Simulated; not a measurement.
`[F][In]([F])[Cl]` + `O=C/C=C\O` → `[F][In-]1([Cl])[O]C=CC=[O+]1` + H–F at 600 K and 1 bar (ligand exchange at the In–F bond).

Isolated molecules relaxed with PBE0-D4/def2-TZVP; ΔE leaves out vibrations. CBS: MP2 limit from def2 TZ/QZ plus the TZ coupled-cluster correction, frozen cores. This one scheme is used for every species. Elements past krypton have def2 core potentials. For In outer-core shells are correlated without core-valence functions, which leaves a few kJ/mol of doubt a bond. One conformer a species, not always the lowest.

```tsv
species	CCSD(T)/CBS energy (Eh)	H − E (kJ/mol)	S (J/(mol·K))
`[F][In]([F])[Cl]`	-849.27843	52.1	382.3
`O=C/C=C\O`	-266.88308	222.3	356.1
`[F][In-]1([Cl])[O]C=CC=[O+]1`	-1015.80509	235.3	529.0
H–F	-100.39570	42.3	194.0
```

H − E and S are ideal-gas, rigid-rotor, harmonic terms from PBE0-D4/def2-TZVP, for one conformer and one mirror image of each species. 1 Eh = 2625.50 kJ/mol, R = 8.31446 J/(mol·K).

Problem. By hand: ΔE, ΔH, ΔS and ΔG.

Solution. ΔE = (-1015.80509) + (-100.39570) − (-849.27843) − (-266.88308) = -0.03928 Eh = -103.1 kJ/mol. Δ(H − E) = 235.3 + 42.3 − 52.1 − 222.3 = 3.2, so ΔH = -99.9 kJ/mol. ΔS = 529.0 + 194.0 − 382.3 − 356.1 = -15.4 J/(mol·K). ΔG = -99.9 − 600 × (-15.4)/1000 = -90.7 kJ/mol.

Problem. By hand: the equilibrium constant, and the temperature at which ΔG would vanish if ΔH and ΔS stayed fixed.

Solution. log₁₀ K = −ΔG/(RT ln 10) = 7.9. ΔG = 0 at ΔH/ΔS = 6487 K, far beyond where these terms or the molecules hold.

ΔH outweighs TΔS. A doubt of 5 kJ/mol in ΔE shifts log₁₀ K by 0.4 here. Other conformers and mirror images would add mixing entropy, several J/(mol·K) or more a flexible species. Modes under 60 cm⁻¹, often nearly free rotors, make the harmonic entropy too high. These are equilibria of isolated gas molecules and say nothing of rates. Largest T1 diagnostic: 0.018 (customary marks: 0.02 for closed shells, 0.045 for open ones).

Wall times of runs on species here (2 to 11 atoms): PBE0-D4/def2-TZVP relaxation (4 runs), 0.76 to 47 s each on 2 threads, plus one NVIDIA H100 GPU for one of the runs; PBE0-D4/def2-TZVP vibrational analysis (4 runs), 1.2 s to 2.3 min each on 2 threads, plus one NVIDIA H100 GPU for one of the runs. The processor was AMD EPYC 7R13 (where recorded). Some hosts and some GPUs were shared, so the times are rough. The program was a development build.
